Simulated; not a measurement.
Consider the formal exchange of groups at the Si–O bond: `O[SiH2][AsH2]` + `COCC=N` → `[SiH3][AsH2]` + `COCC(=N)O`.

Gas-phase electronic energies from the program, PBE0-D4/def2-TZVP geometries. CBS: MP2 limit from def2 TZ/QZ plus the TZ coupled-cluster correction, frozen cores. DFT in def2-TZVPP. B3LYP here is the variant with VWN-RPA as its local correlation; programs differ in this. For As outer-core shells are correlated without core-valence functions, which leaves a few kJ/mol of doubt a bond. Scalar relativity is left out up to krypton. One conformer a species, not always the lowest.

(1) Is it downhill or uphill in electronic energy at CCSD(T)/CBS, and by how much? (Best estimate.)

(2) What do these levels give: PBE-D4, B3LYP-D4, B2PLYP, B3LYP, MP2/def2-TZVPP, MP2/def2-QZVPP? (An estimate is asked.)

Largest T1 diagnostic among the species: 0.013.

## Answers

(1) The calculation gave: Uphill: ΔE = +0.82 eV.

(2) The program gave: PBE-D4 0.58, B3LYP-D4 0.73, B2PLYP 0.77, B3LYP 0.74, MP2/def2-TZVPP 0.81, MP2/def2-QZVPP 0.84 eV.

From PBE to PBE0 (25 % exact exchange), in def2-TZVPP and without D4, ΔE moves by +0.04 eV.

Wall times of runs on species here (7 to 13 atoms): PBE-D4/def2-TZVPP single point (4 runs), 1.1 to 2.8 s each; CCSD(T)/def2-TZVPP single point (4 runs), 14 s to 6.4 min each. They ran on 2 to 4 threads of various AMD EPYC and Arm Neoverse processors. The hosts were shared with other jobs. The program was a development build.
